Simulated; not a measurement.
## Molecular dynamics, step by step

CH4O2Zn, singlet, PBE0-D4/def2-SVP. Settings (timestep in fs, temperature in K; T counts 18 degrees of freedom):

```yaml
hamiltonian: {xc: pbe0, dispersion: d4}
md: {n_steps: 80, timestep: 0.25, temperature: 500, ensemble: nve, seed: 202, initial_velocities: maxwell_boltzmann}
```

Start, the saddle point found with PBE0-D4 in triple zeta (not stationary at another level):

```csv
atom,x (Å),y (Å),z (Å)
Zn1,0.0798,-0.1169,0.8735
O2,0.5308,-0.4320,-1.1187
C3,-0.3916,0.4314,-1.2497
H4,-0.9998,0.9276,0.2180
O5,0.8241,-0.8913,2.2968
H6,-1.4010,0.1252,-1.5639
H7,-0.1472,1.4750,-1.4996
H8,1.5049,-1.5191,2.0434
```

| step | time (fs) | potential energy less the start (meV) | kinetic energy (meV) | T (K) |
| --- | --- | --- | --- | --- |
| 0 | 0.00 | 0.0 | 387.8 | 500 |
| 5 | 1.25 | 64.4 | 323.6 | 417 |
| 10 | 2.50 | 148.3 | 240.0 | 309 |
| 15 | 3.75 | 161.4 | 226.7 | 292 |
| 20 | 5.00 | 170.3 | 217.7 | 281 |
| 25 | 6.25 | 212.8 | 175.5 | 226 |
| 30 | 7.50 | 214.9 | 173.4 | 224 |
| 35 | 8.75 | 154.7 | 233.4 | 301 |
| 40 | 10.00 | 89.3 | 298.7 | 385 |
| 45 | 11.25 | 67.1 | 320.9 | 414 |
| 50 | 12.50 | 93.2 | 294.9 | 380 |
| 55 | 13.75 | 127.4 | 260.8 | 336 |
| 60 | 15.00 | 139.5 | 248.7 | 321 |
| 65 | 16.25 | 122.4 | 265.7 | 343 |
| 70 | 17.50 | 104.7 | 283.4 | 365 |
| 75 | 18.75 | 87.4 | 300.9 | 388 |
| 80 | 20.00 | 26.9 | 361.3 | 466 |

Step 5, positions (Å) and forces (eV/Å):

```
atom       x       y       z      Fx      Fy      Fz
 Zn1   0.083  -0.118   0.873   0.033  -0.022  -0.224
  O2   0.535  -0.434  -1.123  -0.695   0.641   0.210
  C3  -0.403   0.439  -1.248   0.126  -2.280   0.397
  H4  -1.010   0.958   0.214   0.128  -0.200   0.007
  O5   0.816  -0.887   2.299   0.650  -0.627  -0.042
  H6  -1.420   0.095  -1.575   0.282   0.362   0.035
  H7  -0.151   1.453  -1.461   0.152   1.480  -0.508
  H8   1.509  -1.542   2.065  -0.676   0.646   0.126
```

Step 45, positions (Å) and forces (eV/Å):

| atom | x | y | z | Fx | Fy | Fz |
| --- | --- | --- | --- | --- | --- | --- |
| Zn1 | 0.111 | -0.128 | 0.865 | 0.120 | -0.170 | -0.551 |
| O2 | 0.527 | -0.408 | -1.148 | -0.481 | 0.322 | 0.465 |
| C3 | -0.447 | 0.428 | -1.217 | 0.192 | -0.254 | -0.007 |
| H4 | -0.967 | 0.936 | 0.197 | -0.127 | -0.233 | -0.190 |
| O5 | 0.757 | -0.864 | 2.328 | 0.911 | -1.036 | 0.396 |
| H6 | -1.437 | 0.121 | -1.618 | -0.125 | -0.203 | 0.246 |
| H7 | -0.281 | 1.486 | -1.431 | 0.354 | 0.591 | -0.317 |
| H8 | 1.412 | -1.594 | 2.208 | -0.846 | 0.982 | -0.042 |

Step 75, positions (Å) and forces (eV/Å):

```json
{"atom": "Zn1", "x": "0.133", "y": "-0.136", "z": "0.853", "Fx": "0.534", "Fy": "-0.553", "Fz": "-0.386"}
{"atom": "O2", "x": "0.502", "y": "-0.376", "z": "-1.149", "Fx": "1.764", "Fy": "-1.463", "Fz": "0.619"}
{"atom": "C3", "x": "-0.463", "y": "0.425", "z": "-1.193", "Fx": "-1.536", "Fy": "3.149", "Fz": "-0.412"}
{"atom": "H4", "x": "-0.983", "y": "0.768", "z": "0.077", "Fx": "-0.269", "Fy": "0.519", "Fz": "-0.296"}
{"atom": "O5", "x": "0.715", "y": "-0.850", "z": "2.368", "Fx": "0.722", "Fy": "-0.872", "Fz": "0.067"}
{"atom": "H6", "x": "-1.462", "y": "0.117", "z": "-1.528", "Fx": "-0.540", "Fy": "-0.446", "Fz": "-0.322"}
{"atom": "H7", "x": "-0.321", "y": "1.529", "z": "-1.575", "Fx": "0.023", "Fy": "-1.254", "Fz": "0.627"}
{"atom": "H8", "x": "1.333", "y": "-1.603", "z": "2.210", "Fx": "-0.698", "Fy": "0.920", "Fz": "0.104"}
```

Last step (80):

Zn1  (0.137, -0.138, 0.851)
O2  (0.503, -0.375, -1.147)
C3  (-0.475, 0.434, -1.192)
H4  (-1.007, 0.765, 0.038)
O5  (0.708, -0.848, 2.375)
H6  (-1.461, 0.096, -1.505)
H7  (-0.309, 1.520, -1.582)
H8  (1.323, -1.604, 2.205)
(Å)

Hardware: 4 CPU threads of a Oxide Virtual Turin-like, shared host. Wall time about 100 s.
